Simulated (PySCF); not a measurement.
Bonds: Sb1-C2, Sb1-C6, Sb1-C10, C10-C11. C2 carries H3, H4, H5; C6 carries H7, H8, H9; C10 carries H12, H13; C11 carries H14, H15, H16.

Geometry: PBE0-D3(BJ)/def2-SVP; GIAO shifts from PySCF, gas phase, scalar relativity only through the core potential, averaged over equivalent atoms.

At wB97X-D/pcSseg-1 (def2-TZVP on Sb) (173 basis functions, 25 s wall time on 1 thread of an Arm Neoverse V1, shared host):
| atoms | δ (ppm) |
| --- | --- |
| C10 | 20.9 |
| C11 | 13.1 |
| C2/C6 | 5.1 |
| H14/H15/H16 | 1.21 |
| H12/H13 | 0.95 |
| H3/H4/H5/H7/H8/H9 | 0.49 |

References, each an isolated molecule treated in the same way: ¹³C (σref 184.54), ¹H (σref 31.38) vs TMS.

**Question.** Predict the values at PBE0/pcSseg-1 (def2-TZVP on Sb) on the same geometry.

**Answer.** 
| atoms | δ at PBE0/pcSseg-1 (def2-TZVP on Sb) | change |
| --- | --- | --- |
| C10 | 23.4 | +2.5 |
| C11 | 13.3 | +0.2 |
| C2/C6 | 6.2 | +1.1 |
| H14/H15/H16 | 1.24 | +0.03 |
| H12/H13 | 1.07 | +0.12 |
| H3/H4/H5/H7/H8/H9 | 0.55 | +0.06 |

Chemical shifts δ = σref − σ; ¹³C (σ = 184.41 ppm), ¹H (σ = 31.27 ppm) against TMS, all at this level.

The largest change is at C10 (carbon bonded to C, Sb, 2 H). Cost: 173 basis functions, 26 s wall time on 1 thread of an Arm Neoverse V1, shared host. The order of the carbon signals is the same at both levels.

Sb is described by an effective core potential, so it has no shielding of its own here; spin–orbit effects on the atoms bonded to it, which can be large, are absent, and the values of these neighbours are rough.
